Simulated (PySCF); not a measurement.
# Computed structure and properties of [La(CN)2]+

System: [La(CN)2]+ (singlet); start: template (C2v). Method: PySCF 2.14.0, RKS PBE0, La def2-SVP with ECP46, C def2-SVP, N def2-SVP; non-relativistic Hamiltonian with scalar-relativistic core potentials where named; density fitting; no spin-orbit coupling.

Input of the relaxation:

```python
mol = gto.M(atom='''
La     0.00000     0.00000    -0.35341
C      2.32390    -0.00000     0.68659
N      3.39180    -0.00000     1.16449
C     -2.32390     0.00000     0.68659
N     -3.39180     0.00000     1.16449''',
    basis={'La': 'def2-SVP', 'C': 'def2-SVP', 'N': 'def2-SVP'},
    ecp={'La': 'def2-SVP'},
    charge=1, spin=0)
mf = dft.RKS(mol, xc='PBE0')
mf.grids.atom_grid = (50, 194)  # f atoms: unpruned, at least (60, 302)
mf = mf.density_fit()  # fitting sets: La def2-universal-JKFIT, C def2-universal-JKFIT, N def2-universal-JKFIT
mf.conv_tol = 1e-08; mf.max_cycle = 55
mf.kernel(dm0)  # dm0: converged density of the start geometry
# quasi-Newton relaxation in Cartesian coordinates to a largest gradient under 0.00045 Eh/bohr, steps kept in the point group
```

Run from Python with OMP_NUM_THREADS=2; the lines above give its settings. Where DIIS fails, smearing, a level shift and second-order steps follow.
It took 26 s on 2 threads of Arm Neoverse V2, on a shared host, from the converged density of the start.

Course of the relaxation:

```json
{"step": "0", "energy above end (eV)": "0.3556", "largest force component within the symmetry (eV/Å)": "1.205"}
{"step": "1", "energy above end (eV)": "0.1887", "largest force component within the symmetry (eV/Å)": "0.604"}
{"step": "2", "energy above end (eV)": "0.0568", "largest force component within the symmetry (eV/Å)": "0.471"}
{"step": "3", "energy above end (eV)": "0.0269", "largest force component within the symmetry (eV/Å)": "0.438"}
{"step": "4", "energy above end (eV)": "0.0028", "largest force component within the symmetry (eV/Å)": "0.149"}
{"step": "5", "energy above end (eV)": "0.0021", "largest force component within the symmetry (eV/Å)": "0.022"}
{"step": "6", "energy above end (eV)": "0.0019", "largest force component within the symmetry (eV/Å)": "0.035"}
{"step": "7", "energy above end (eV)": "0.0016", "largest force component within the symmetry (eV/Å)": "0.079"}
{"step": "8", "energy above end (eV)": "0.0011", "largest force component within the symmetry (eV/Å)": "0.149"}
{"step": "9", "energy above end (eV)": "0.0006", "largest force component within the symmetry (eV/Å)": "0.144"}
{"step": "10", "energy above end (eV)": "0.0001", "largest force component within the symmetry (eV/Å)": "0.027"}
{"step": "11", "energy above end (eV)": "0.0000", "largest force component within the symmetry (eV/Å)": "0.051"}
{"step": "12", "energy above end (eV)": "0.0000", "largest force component within the symmetry (eV/Å)": "0.011"}
```

Relaxed geometry (C2v):

```xyz
5

La    0.0000    0.0000   -0.6482
C     1.9684    0.0000    0.7047
N     2.9773    0.0000    1.2938
C    -1.9684    0.0000    0.7047
N    -2.9773    0.0000    1.2938
```

```json
{"contact": "La1–C2 (CN)", "Å": "2.389"}
{"contact": "La1–C4 (CN)", "Å": "2.389"}
```

On the finer grid (75, 302):

* HOMO: -13.80 eV
* LUMO: -8.29 eV
* Dipole about the centre of mass: 8.76 D
* Set of Mulliken populations of La1 outside the core potential: s 2.18, p 6.07, d 1.06, f 0.08
* D3(BJ) dispersion energy (not in the energies): -0.130 eV

```csv
atom,Mulliken (e),Löwdin (e),spin (e)
La1,1.62,1.33,0.00
C2,-0.32,-0.25,0.00
N3,0.01,0.08,0.00
C4,-0.32,-0.25,0.00
N5,0.01,0.08,0.00
```

On the grid (50, 194), as all that follows. Harmonic modes: a minimum within the noise of the softest modes; lowest 43 cm⁻¹ (negative: unstable), highest 2270 cm⁻¹, zero-point energy 0.364 eV.

Taking off one CN (charge -1, singlet; the rest: singlet) in vacuum, both parts rigid, costs 12.91 eV; the small basis without counterpoise inflates it. Most of it is the attraction of opposite charges; other ways to part are cheaper, and one spin state was tried for the rest.

Rigid scan of CN along the line from its metal:

```csv
distance to C2 (Å),energy (eV)
2.09,0.800
2.19,0.315
2.29,0.070
2.39,0.000
2.49,0.057
2.59,0.203
2.79,0.660
3.09,1.515
3.49,2.630
3.99,3.738
```

One start shape was tried, so this needn't be the lowest isomer.
